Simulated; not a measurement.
Born–Oppenheimer molecular dynamics of CH$_{7}$BSSi (11 atoms, charge 0, multiplicity 1). It starts from a relaxed structure.

The calculation used RKS PBE-D4/STO-3G.

* ensemble: NVE (velocity Verlet)
* time step: 2 fs
* steps asked: 120
* starting velocities drawn for: 700 K
* seed: 972940

First frame:

```xyz
11
Properties=species:S:1:pos:R:3
B -0.608 1.856 -0.335
Si 0.063 0.023 -0.511
C 0.700 -0.717 1.108
S -1.464 -1.209 -1.374
H -1.328 2.326 -1.146
H -0.300 2.547 0.573
H 1.221 0.086 -1.415
H -0.099 -0.796 1.863
H 1.115 -1.728 0.954
H 1.501 -0.087 1.531
H -0.735 -2.360 -1.227
```

Task: What does the run give?

Result: The run went to its last step.

```json
{
 "steps done": "120",
 "time covered": "240 fs",
 "mean temperature over the second half": "342 K",
 "spread of the potential energy over the second half": "9.3 meV per atom",
 "mean potential energy of the second half above the start": "42.5 meV per atom"
}
```

The conserved energy wandered by up to 8.8 meV per atom (net 5.2 meV per atom), which is poor conservation. The temperature averaged 0.49 of the 700 K drawn at the start: a run that starts near a minimum puts about half its kinetic energy into the potential. A step of 2 fs is long for free X–H stretches (periods near 10 fs) and can bias their spread and the temperature. A run of 0.24 ps of so small a system gives no equilibrium averages. Limits of this set-up: minimal basis.

Task: What happens to the structure?

Result: The same pairs are bonded in the first frame and the last. Pairs count as bonded within 1.25 times the sum of covalent radii (0.12 Å more for H–H). This is one draw of velocities; another would differ in detail.

Task: How do temperature and energy run in time?

Result: 
```json
{"time (fs)": "0.0", "T (K)": "700", "potential energy less start (eV)": "0.000", "conserved less start (meV/atom)": "0.00"}
{"time (fs)": "12.0", "T (K)": "348", "potential energy less start (eV)": "0.464", "conserved less start (meV/atom)": "4.90"}
{"time (fs)": "24.0", "T (K)": "329", "potential energy less start (eV)": "0.493", "conserved less start (meV/atom)": "5.58"}
{"time (fs)": "36.0", "T (K)": "350", "potential energy less start (eV)": "0.464", "conserved less start (meV/atom)": "5.10"}
{"time (fs)": "48.0", "T (K)": "222", "potential energy less start (eV)": "0.623", "conserved less start (meV/atom)": "6.11"}
{"time (fs)": "60.0", "T (K)": "283", "potential energy less start (eV)": "0.562", "conserved less start (meV/atom)": "6.99"}
{"time (fs)": "72.0", "T (K)": "365", "potential energy less start (eV)": "0.437", "conserved less start (meV/atom)": "4.25"}
{"time (fs)": "84.0", "T (K)": "212", "potential energy less start (eV)": "0.629", "conserved less start (meV/atom)": "5.51"}
{"time (fs)": "96.0", "T (K)": "449", "potential energy less start (eV)": "0.335", "conserved less start (meV/atom)": "3.90"}
{"time (fs)": "108.0", "T (K)": "305", "potential energy less start (eV)": "0.478", "conserved less start (meV/atom)": "1.64"}
{"time (fs)": "120.0", "T (K)": "375", "potential energy less start (eV)": "0.427", "conserved less start (meV/atom)": "4.38"}
{"time (fs)": "132.0", "T (K)": "208", "potential energy less start (eV)": "0.641", "conserved less start (meV/atom)": "6.26"}
{"time (fs)": "144.0", "T (K)": "322", "potential energy less start (eV)": "0.503", "conserved less start (meV/atom)": "5.73"}
{"time (fs)": "156.0", "T (K)": "375", "potential energy less start (eV)": "0.445", "conserved less start (meV/atom)": "6.10"}
{"time (fs)": "168.0", "T (K)": "331", "potential energy less start (eV)": "0.481", "conserved less start (meV/atom)": "4.71"}
{"time (fs)": "180.0", "T (K)": "463", "potential energy less start (eV)": "0.300", "conserved less start (meV/atom)": "2.13"}
{"time (fs)": "192.0", "T (K)": "385", "potential energy less start (eV)": "0.408", "conserved less start (meV/atom)": "3.74"}
{"time (fs)": "204.0", "T (K)": "291", "potential energy less start (eV)": "0.522", "conserved less start (meV/atom)": "4.18"}
{"time (fs)": "216.0", "T (K)": "471", "potential energy less start (eV)": "0.313", "conserved less start (meV/atom)": "4.21"}
{"time (fs)": "228.0", "T (K)": "229", "potential energy less start (eV)": "0.611", "conserved less start (meV/atom)": "5.74"}
{"time (fs)": "240.0", "T (K)": "382", "potential energy less start (eV)": "0.427", "conserved less start (meV/atom)": "5.23"}
```

Run time: 3.7 min on 1 CPU thread of a shared host.
